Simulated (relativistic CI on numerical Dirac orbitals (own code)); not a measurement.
# Energy levels of Lv86+

These numbers are calculated, not measured: Dirac-Coulomb-Breit CI, KLI orbitals optimised for each configuration, a model potential for QED, unscaled Slater integrals (own radial code, finite nucleus).

CI space (outside the closed core [Ar]): 3d¹⁰4s², 3d¹⁰4s4p, 3d¹⁰4p², 3d¹⁰4s4d, 3d¹⁰4s4f, 3d¹⁰4d², 3d¹⁰4f², 3d¹⁰4p4d, 3d¹⁰4p4f, 3d¹⁰4d4f, 3d¹⁰4s5s, 3d¹⁰4s5p, 3d¹⁰4s5d, 3d¹⁰4s5f, 3d¹⁰4s5g, 3d⁹4s²4p, 3d¹⁰4s6s, 3d¹⁰4s6p, 3d¹⁰4s6d, 3d¹⁰4s6f, 3d⁹4s²4d, 3d¹⁰4s7s, 3d⁹4s²4f, 3d⁹4s²5s, 3d⁹4s²5p, 3d⁹4s²5d. Double excitations out of closed p, d and f shells are left out; levels of such configurations are missing from the list, as are those of other unlisted configurations, and high levels can miss mixing partners. These lack a partner that the ground configuration has and come out too high: 3d⁹4s²4p, 3d⁹4s²4d, 3d⁹4s²4f, 3d⁹4s²5s, 3d⁹4s²5p.

```csv
No.,Configuration,Term,J,E (eV),%,Landé g
1,3d¹⁰4s²,¹S,0,0.00,100,
2,3d¹⁰4s4p,³P°,0,193.48,100,
3,3d¹⁰4s4p,³P°,1,210.02,68,1.316
4,3d¹⁰4p²,³P,0,440.15,67,
5,3d¹⁰4s4p,³P°,2,1400.79,100,1.482
6,3d¹⁰4s4p,¹P°,1,1430.28,68,1.144
7,3d¹⁰4p²,³P,1,1631.44,100,1.486
8,3d¹⁰4p²,¹D,2,1633.66,64,1.144
9,3d¹⁰4s4d,³D,1,1717.80,100,0.484
10,3d¹⁰4s4d,³D,2,1728.60,64,1.095
11,3d¹⁰4p4d,³F°,2,1921.64,75,0.746
12,3d¹⁰4s4d,³D,3,1924.51,100,1.317
13,3d¹⁰4s4d,¹D,2,1940.00,65,1.045
14,3d¹⁰4p4d,³D°,1,1955.94,51,0.817
15,3d¹⁰4p4d,³P°,2,2147.44,48,1.274
16,3d¹⁰4p4d,³F°,3,2149.10,46,1.093
17,3d¹⁰4s4f,³F°,2,2239.58,100,0.653
18,3d¹⁰4s4f,³F°,3,2243.42,66,1.039
19,3d¹⁰4s4f,³F°,4,2305.82,100,1.235
20,3d¹⁰4s4f,¹F°,3,2315.77,65,1.017
21,3d¹⁰4p4f,³G,3,2452.13,73,0.809
22,3d¹⁰4p4f,³F,2,2465.90,45,0.874
23,3d¹⁰4p4f,³D,3,2526.22,54,1.189
24,3d¹⁰4p4f,³G,4,2528.61,42,1.069
25,3d¹⁰4p²,³P,2,2840.55,66,1.314
26,3d¹⁰4p²,¹S,0,2857.14,67,
27,3d¹⁰4p4d,³D°,2,3141.49,53,1.041
28,3d¹⁰4p4d,³P°,0,3147.65,100,
29,3d¹⁰4p4d,³P°,1,3149.94,56,1.069
30,3d¹⁰4p4d,³F°,3,3150.53,52,1.060
```

Energies count from the lowest computed level; ° marks odd parity.

The mean weight of the leading LS term, summed over parents, in these 30 levels is 72 %, and that of the leading jj configuration (from the same eigenvectors) 99 %, so jj coupling describes them better and the LS labels are nominal.

At this charge energies of transitions that change n are usually good to better than 1 %, and those within a shell (Δn = 0) to a few per cent.

LS names give the leading component of a level, which can be under half, so a name can repeat, a term be missing and a line seem to break the LS rules.

Cost: the calculation behind this took 1.9 s of wall time on one thread of Arm Neoverse V2. The host was shared, so the time is rough.
